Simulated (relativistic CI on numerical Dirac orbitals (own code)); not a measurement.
Level scheme of Og94+

Method of calculation: Dirac-Coulomb-Breit CI, KLI orbitals optimised for each configuration, a model potential for QED, unscaled Slater integrals (own radial code, finite nucleus).

Configuration list (outside the closed core [Ne]): 3s²3p⁶3d⁶, 3s²3p⁵3d⁷, 3s²3p⁴3d⁸, 3s3p⁶3d⁷, 3p⁶3d⁸, 3s²3p⁶3d⁵4s, 3s3p⁵3d⁸, 3s²3p⁶3d⁵4p, 3s²3p⁶3d⁵4d, 3s²3p⁴3d⁷4s, 3s²3p⁵3d⁶4s, 3s²3p⁶3d⁴4s², 3s²3p⁶3d⁵4f, 3s²3p⁴3d⁷4p, 3s²3p⁶3d⁴4s4p, 3s²3p⁵3d⁶4p, 3s²3p⁴3d⁷4d, 3s²3p⁵3d⁵4s², 3s²3p⁶3d⁴4p², 3s²3p⁵3d⁶4d, 3p⁶3d⁷4s, 3p⁶3d⁷4p. Levels of other configurations are missing.

The lowest level is 3s²3p⁶3d⁶ ³F4, with 43 % of that term; Hund's rules for 3s²3p⁶3d⁶ give ⁵D with J = 4, of which the calculation keeps J, while another term leads.

| No. | Configuration | Term | J | E (10³ cm⁻¹) | % | jj configuration (%) |
| --- | --- | --- | --- | --- | --- | --- |
| 1 | 3s²3p⁶3d⁶ | ³F | 4 | 0.0 | 43 | 3d5/2^2 (100) |
| 2 | 3s²3p⁶3d⁶ | ³P | 2 | 142.2 | 34 | 3d5/2^2 (100) |
| 3 | 3s²3p⁶3d⁶ | ³P | 0 | 471.0 | 60 | 3d5/2^2 (100) |
| 4 | 3s²3p⁶3d⁶ | ⁵D | 4 | 4950.2 | 47 | 3d3/2^3 3d5/2^3 (100) |
| 5 | 3s²3p⁶3d⁶ | ⁵D | 3 | 4967.4 | 49 | 3d3/2^3 3d5/2^3 (100) |
| 6 | 3s²3p⁶3d⁶ | ³H | 6 | 5015.5 | 61 | 3d3/2^3 3d5/2^3 (100) |
| 7 | 3s²3p⁶3d⁶ | ³G | 5 | 5038.2 | 63 | 3d3/2^3 3d5/2^3 (100) |
| 8 | 3s²3p⁶3d⁶ | ⁵D | 1 | 5054.2 | 37 | 3d3/2^3 3d5/2^3 (100) |
| 9 | 3s²3p⁶3d⁶ | ³F | 2 | 5183.0 | 46 | 3d3/2^3 3d5/2^3 (100) |
| 10 | 3s²3p⁶3d⁶ | ³D | 3 | 5197.6 | 35 | 3d3/2^3 3d5/2^3 (100) |
| 11 | 3s²3p⁶3d⁶ | ³P | 0 | 5323.3 | 48 | 3d3/2^3 3d5/2^3 (99) |
| 12 | 3s²3p⁶3d⁶ | ¹G | 4 | 5410.6 | 52 | 3d3/2^3 3d5/2^3 (100) |
| 13 | 3s²3p⁶3d⁶ | ³F | 3 | 5447.5 | 60 | 3d3/2^3 3d5/2^3 (100) |
| 14 | 3s²3p⁶3d⁶ | ³P | 1 | 5465.1 | 78 | 3d3/2^3 3d5/2^3 (100) |
| 15 | 3s²3p⁶3d⁶ | ¹D | 2 | 5466.2 | 35 | 3d3/2^3 3d5/2^3 (100) |
| 16 | 3p⁵3d⁷(4F) | ⁵G° | 6 | 9870.3 | 52 | 3p3/2^3 3d5/2^3 (100) |
| 17 | 3s²3p⁶3d⁶ | ⁵D | 2 | 10000.1 | 66 | 3d3/2^2 3d5/2^4 (100) |
| 18 | 3p⁵3d⁷(2G) | ³G° | 5 | 10024.0 | 47 | 3p3/2^3 3d5/2^3 (100) |
| 19 | 3s²3p⁶3d⁶ | ⁵D | 0 | 10037.9 | 68 | 3d3/2^2 3d5/2^4 (100) |
| 20 | 3s²3p⁶3d⁶ | ³H | 4 | 10040.8 | 42 | 3d3/2^2 3d5/2^4 (100) |
| 21 | 3p⁵3d⁷(2D) | ³P° | 0 | 10067.0 | 61 | 3p3/2^3 3d5/2^3 (100) |
| 22 | 3p⁵3d⁷(2P) | ³D° | 3 | 10077.1 | 48 | 3p3/2^3 3d5/2^3 (100) |
| 23 | 3s²3p⁶3d⁶ | ³H | 5 | 10086.0 | 63 | 3d3/2^2 3d5/2^4 (100) |
| 24 | 3s²3p⁶3d⁶ | ⁵D | 3 | 10097.3 | 41 | 3d3/2^2 3d5/2^4 (100) |
| 25 | 3s²3p⁶3d⁶ | ¹I | 6 | 10099.9 | 61 | 3d3/2^2 3d5/2^4 (100) |
| 26 | 3s²3p⁶3d⁶ | ³F | 3 | 10223.4 | 42 | 3d3/2^2 3d5/2^4 (100) |
| 27 | 3s²3p⁶3d⁶ | ¹G | 4 | 10238.4 | 47 | 3d3/2^2 3d5/2^4 (100) |
| 28 | 3s²3p⁶3d⁶ | ³D | 1 | 10247.1 | 51 | 3d3/2^2 3d5/2^4 (100) |
| 29 | 3s²3p⁶3d⁶ | ³F | 2 | 10288.4 | 35 | 3d3/2^2 3d5/2^4 (100) |
| 30 | 3p⁵3d⁷(2P) | ³P° | 2 | 10297.1 | 34 | 3p3/2^3 3d5/2^3 (100) |
| 31 | 3p⁵3d⁷(2D) | ³F° | 4 | 10302.6 | 56 | 3p3/2^3 3d5/2^3 (100) |
| 32 | 3p⁵3d⁷(2D) | ³P° | 2 | 10475.5 | 34 | 3p3/2^3 3d5/2^3 (100) |
| 33 | 3s²3p⁶3d⁶ | ³F | 2 | 10485.6 | 62 | 3d3/2^2 3d5/2^4 (100) |
| 34 | 3p⁵3d⁷(4F) | ³F° | 4 | 10544.3 | 43 | 3p3/2^3 3d5/2^3 (100) |
| 35 | 3s²3p⁶3d⁶ | ³F | 4 | 10551.6 | 64 | 3d3/2^2 3d5/2^4 (100) |
| 36 | 3p⁵3d⁷(2D) | ³D° | 3 | 10585.4 | 50 | 3p3/2^3 3d5/2^3 (100) |
| 37 | 3p⁵3d⁷(2D) | ³D° | 3 | 10743.1 | 40 | 3p3/2^3 3d5/2^3 (100) |
| 38 | 3p⁵3d⁷(2P) | ¹P° | 1 | 10772.8 | 31 | 3p3/2^3 3d5/2^3 (100) |
| 39 | 3s²3p⁶3d⁶ | ¹D | 2 | 10803.0 | 67 | 3d3/2^2 3d5/2^4 (100) |
| 40 | 3p⁵3d⁷(2D) | ³P° | 1 | 10974.5 | 33 | 3p3/2^3 3d5/2^3 (99) |
| 41 | 3s²3p⁶3d⁶ | ¹S | 0 | 11099.3 | 73 | 3d3/2^2 3d5/2^4 (100) |
| 42 | 3p⁵3d⁷(4F) | ⁵G° | 5 | 14928.6 | 56 | 3p3/2^3 3d3/2^3 3d5/2^4 (100) |
| 43 | 3p⁵3d⁷(4F) | ⁵G° | 6 | 14961.6 | 37 | 3p3/2^3 3d3/2^3 3d5/2^4 (100) |
| 44 | 3p⁵3d⁷(4F) | ⁵F° | 4 | 15064.7 | 29 | 3p3/2^3 3d3/2^3 3d5/2^4 (100) |
| 45 | 3s²3p⁶3d⁶ | ³P | 1 | 15125.0 | 54 | 3d3/2 3d5/2^5 (100) |

Energies count from the lowest computed level; ° marks odd parity. Percentages are summed over parent terms; the parents shown are those of the largest component, closed shells are left out there. Filled j subshells are mostly left out of the jj labels.

The mean weight of the leading LS term, summed over parents, in these 45 levels is 50 %, and that of the leading jj configuration (from the same eigenvectors) 100 %, so jj coupling describes them better and the LS labels are nominal.

At this charge energies of transitions that change n are usually good to better than 1 %, and those within a shell (Δn = 0) to a few per cent.

LS names give the leading component of a level, which can be under half, so a name can repeat, a term be missing and a line seem to break the LS rules.

The run behind this took 17 s on one thread (processor not recorded).
